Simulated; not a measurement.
Input file:

```yaml
crystal:
  periodic: [false, false, false]
  atoms:
    - { symbol: Ge, position_ang: [0.0, 0.0, 0.0] }
    - { symbol: Cl, position_ang: [1.3501, 0.0, 2.0083] }
    - { symbol: H, position_ang: [1.741, 0.0, 0.178] }
    - { symbol: F, position_ang: [-0.7913, 1.3709, -0.5594] }
    - { symbol: H, position_ang: [-0.73, -1.2648, -0.5162] }
basis:
  gaussian: { orbitals: def2-SVP }
hamiltonian:
  xc: pbe
  dispersion: d4
relax:
  f_tol: 0.15
  max_steps: 25
  restrain:
    - { distance: [1, 2], at: 2.57, k: 30.0 }
    - { distance: [0, 1], at: 2.22, k: 30.0 }
    - { distance: [0, 2], at: 1.55, k: 30.0 }
```

Run as:

```bash
$ dft run input.yaml --threads 1 --pin off --max-ram 2048MiB --backend cpu --events-out ev --progress --plain --runs-dir out
```

Hardware: 1 thread of Arm Neoverse V1, on a shared host.

Question: Roughly how long does this run take, and how much memory?

Answer: 12 s, with a peak of 0.14 GiB, for 6 ionic steps.
